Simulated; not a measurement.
Q: Coulomb parameter of the 5f shell of the berkelium ion Bk2+ in the model configuration [Rn] 5f7 6d2, as a second difference U = [E(n + 0.25) + E(n - 0.25) - 2 E(n)] / (0.25)^2 with all orbitals relaxed. "Bare": the charge of the atom changes with n. "Screened": the 6d shell takes up the change at fixed total charge, which measures U(5f,5f) + U(6d,6d) - 2 U(5f,6d). Method: Dirac Kohn-Sham, PBE, spin-unpolarised, spherical densities, finite nucleus; open shells are shared between the two j in proportion to 2j + 1; Fermi nuclear charge, rms radius 5.82 fm (estimated from 0.836 A^(1/3) + 0.57 fm); computed with a radial shooting solver on a logarithmic mesh with Libxc functionals. Estimate both.

A: U(bare) = 13.960 eV, U(screened by 6d) = 2.922 eV.

Time and hardware: 5 timed runs behind this took 0.16 to 0.19 s of wall time each (median 0.17 s), on one thread (processor not recorded).
